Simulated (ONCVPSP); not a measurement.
**What one change does to a pseudopotential (Ac (Z = 89), ONCV)**

Ac (Z = 89), optimised norm-conserving Vanderbilt (ONCV), made with ONCVPSP 4.0.1 (revPBE, scalar-relativistic). Core [Xe] 4f14 5d10, reference 6s2 6p6 6d1 7s2. Waves: 6s+7s: rc 2.20 bohr, ncon 4, nbas 8, qcut 4.3 1/bohr, 2 projectors; 6p: rc 2.45 bohr, ncon 4, nbas 7, qcut 5.7 1/bohr, 3 projectors, debl 1.3 Ha; 6d: rc 3.05 bohr, ncon 4, nbas 7, qcut 3.6 1/bohr, 2 projectors, debl 3.1 Ha; f scattering state at 0.47 Ha: rc 2.85 bohr, ncon 4, nbas 9, qcut 3.6 1/bohr, 2 projectors, debl 1.6 Ha. Local part: polynomial inside 1.60 bohr (lpopt 5, dvloc0 1 Ha). Core correction: polynomial model core, fcfact 0.2.

In the f channel the program set the typed energies aside and used 0.002, 1.602 Ha.

Change: p: rc 3.26.

Cutoffs: the cutoffs (Ha) at which the residual kinetic energy of the hardest occupied pseudo-wave falls to 1 and 0.1 mHa per electron; they do not see the model core or the augmentation charge, which bear on the density cutoff. Errors are all-electron minus pseudo energies relative to the spin-unpolarised reference configuration.

Problem. Predict the effect on cutoff, ghosts and configuration errors.

Solution. The potential gets softer (10 Ha and 26 Ha → 8.7 Ha and 26 Ha); of the 3 tests that both files solve, the error grows in 0 and shrinks in 1 by more than 15 % and 0.3 meV (median size 3.1 → 3.1 meV); neither file shows a bound ghost. A larger radius leaves more room for a smooth pseudo-wave, so fewer plane waves are needed.

```tsv
quantity	base	changed
cutoff, loose	10 Ha	8.7 Ha
cutoff, tight	26 Ha	26 Ha
loose cutoff by channel	s 8.7 Ha, p 10 Ha, d 3.7 Ha	s 8.7 Ha, p 6.2 Ha, d 3.7 Ha
bound ghosts	none	none
GHOST(+) flags under 300 eV	s at 15.1 eV, d at 136.6 eV, p at 170.0 eV	s at 15.1 eV, p at 135.4 eV, d at 136.6 eV
tests with a reliable result	3 of 4	3 of 4
error for 6s2 6p6 6d1 7s1, meV [ΔE 6.19 eV]	-2.8	-2.5
error for 6s2 6p6 6d1 7s0, meV [ΔE 17.32 eV]	-10	-8.1
error for 6s2 6p6 6d1.5 7s1.5, meV [ΔE 0.85 eV]	-3.1	-3.1
s: phases at 2.23 bohr within 0.05 rad from the reference energy up to (Ha; the scan ends near 5)	0.5	0.5
d: phases at 3.10 bohr within 0.05 rad from the reference energy up to (Ha; the scan ends near 5)	1.4	1.4
f: phases at 2.90 bohr within 0.05 rad from the reference energy up to (Ha; the scan ends near 5)	0.6	0.6
rms error of d²Exc/dni dnj with the model core, mHa	0.75	0.73
```

Base: The cutoffs count occupied waves only; projector 2 of the f channel, the hardest unoccupied one, needs 53 Ha at the loose tolerance. Changed file: The cutoffs count occupied waves only; projector 2 of the f channel, the hardest unoccupied one, needs 53 Ha at the loose tolerance.

Run times: of two timed runs behind this, the shorter took 5.6 s of wall time and the longer 5.9 s, on one thread (processor not recorded).
